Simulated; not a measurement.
A set of 12 reactions (substitution), with CCSD(T)/CBS values in kJ/mol:

```tsv
reaction	ΔE
`CC/C(O)=C/F` + `C=CC(=O)O` → `C=CC(=O)OCC` + `O/C=C\F`	51.8
`C[CH2][Mg][CH3]` + `OC(Cl)I` → `COC(Cl)I` + `[CH3][Mg][CH3]`	23.2
`C#[C][SnH]([CH3])[CH3]` + `[NH2][Ga]([NH2])[OH]` → `C[O][Ga]([NH2])[NH2]` + `C#[C][SnH2][CH3]`	97.7
`N[SiH2]CF` + `N=C=O` → `O=C=NCF` + `N[SiH3]`	35.3
`CBOC(=O)O` + `CC=N` → `C/C=N/C(=O)O` + `CBO`	-20.8
`C[SiH2][GeH2][SH]` + `N=C(N)S` → `CSC(=N)N` + `[SiH3][GeH2][SH]`	49.0
`BC(=C)[SiH2]C` + `NCF` → `BC(=C)NCF` + `C[SiH3]`	37.2
`ClC(Br)(Br)Br` + HCl → `ClC(Cl)(Br)Br` + HBr	5.8
`C[Se][GeH3]` + `CB(S)Br` → `CSB(C)Br` + `[GeH3][SeH]`	-5.1
`C=CC[SiH](F)F` + `[SiH3]S` → `C=CCS[SiH3]` + `F[SiH2]F`	54.8
`C#CC=[Se]` + HBr → `[Se]=CBr` + `C#C`	39.1
`BCC(C)O` + H–F → `CC(O)CF` + BH₃	87.7
```

Isolated molecules relaxed with PBE0-D4/def2-TZVP; ΔE leaves out vibrations. CCSD(T)/CBS is the MP2 limit (def2-TZVPP, def2-QZVPP) plus CCSD(T) − MP2 in def2-TZVPP, frozen cores. This one scheme is used for every species. Double bonds are as drawn, so ΔE can hold a change between cis and trans. DFT in def2-TZVPP. B3LYP here is the variant with VWN-RPA as its local correlation; programs differ in this. Elements past krypton have def2 core potentials. For Br, Ga, Ge, I, Mg, Se, Sn outer-core shells are correlated without core-valence functions, which leaves a few kJ/mol of doubt a bond. Scalar relativity is left out up to krypton. Each species was taken in one conformer, which may not be the lowest.

Question: Give the mean, mean absolute and largest difference (level minus CCSD(T)/CBS, kJ/mol) for: PBE-D4, r2SCAN-D4, PBE0-D4, ωB97X-V, B2PLYP, PBE, PBE0, B3LYP, MP2/def2-TZVPP, SCS-MP2/def2-TZVPP, CCSD/def2-TZVPP, CCSD(T)/def2-TZVPP, MP2/def2-QZVPP, SCS-MP2/def2-QZVPP. (Estimate.)

Answer: the program gave:
| level | mean | mean absolute | largest |
| --- | --- | --- | --- |
| PBE-D4 | -2.8 | 4.8 | -14.0 |
| r2SCAN-D4 | -2.3 | 4.8 | -11.4 |
| PBE0-D4 | -1.4 | 4.4 | -11.7 |
| ωB97X-V | -4.2 | 5.4 | -15.2 |
| B2PLYP | -2.8 | 4.2 | -12.2 |
| PBE | -3.0 | 5.8 | -14.9 |
| PBE0 | -1.6 | 5.4 | -11.9 |
| B3LYP | -4.0 | 6.7 | -18.8 |
| MP2/def2-TZVPP | 0.8 | 2.5 | -5.1 |
| SCS-MP2/def2-TZVPP | -1.7 | 2.8 | -7.8 |
| CCSD/def2-TZVPP | -0.8 | 3.3 | -9.2 |
| CCSD(T)/def2-TZVPP | -1.1 | 2.7 | -7.5 |
| MP2/def2-QZVPP | 1.5 | 3.2 | 8.0 |
| SCS-MP2/def2-QZVPP | -1.0 | 2.0 | -4.9 |

The largest T1 diagnostic in the set is 0.018, for `N=C=O` (customary mark 0.02).

CCSD(T)/CBS is a level of theory with its own doubt, and the functionals carry their triple-zeta basis error, so these figures describe this set and don't rank the functionals.

Wall times of runs on species here (2 to 15 atoms): PBE-D4/def2-TZVPP single point (47 runs), 0.2 to 16 s each on 2 to 4 threads, plus one NVIDIA H100 GPU for 2 of the runs; wB97X-V/def2-TZVPP single point (47 runs), 0.4 to 27 s each on 2 to 4 threads, plus one NVIDIA H100 GPU for 2 of the runs; MP2/def2-QZVPP single point (37 runs), 3.3 to 75 s each on 2 to 4 threads, plus one NVIDIA H100 GPU for 3 of the runs; PBE0-D4/def2-TZVP vibrational analysis (40 runs), 1.2 s to 8.5 min each on 2 to 4 threads, plus one NVIDIA H100 GPU for 2 of the runs. They ran on various AMD EPYC, Arm Neoverse and Intel Xeon processors (where recorded). Some hosts and some GPUs were shared, so the times are rough. The program was a development build.
